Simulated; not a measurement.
The gradient vanishes at this geometry of [SH2F]+.

```xyz
4

S     -0.1001     0.0000     0.0000
H     -0.6685     0.0000     1.2180
H     -0.6685     0.0000    -1.2180
F      1.4372     0.0000     0.0000
```
Charge +1, spin multiplicity 1.

Task: Is this stationary point a minimum or a saddle point for frozen-core CCSD(T)/def2-TZVP, restricted? Give the evidence from the Hessian.

Result: First-order saddle, 1293i cm⁻¹. Harmonic wavenumbers (cm⁻¹): 1293i, 781, 949, 1078, 2642, 2733. The lowest imaginary mode moves mainly H2, H3. Stepping along it and relaxing lowers the energy by 46.1 kcal/mol: the bonds are kept, in a shape that is pyramidal, angles summing to 292° (that point against this one: sorted bond angles differing by up to 36°), and the point group is then Cs (minimum).
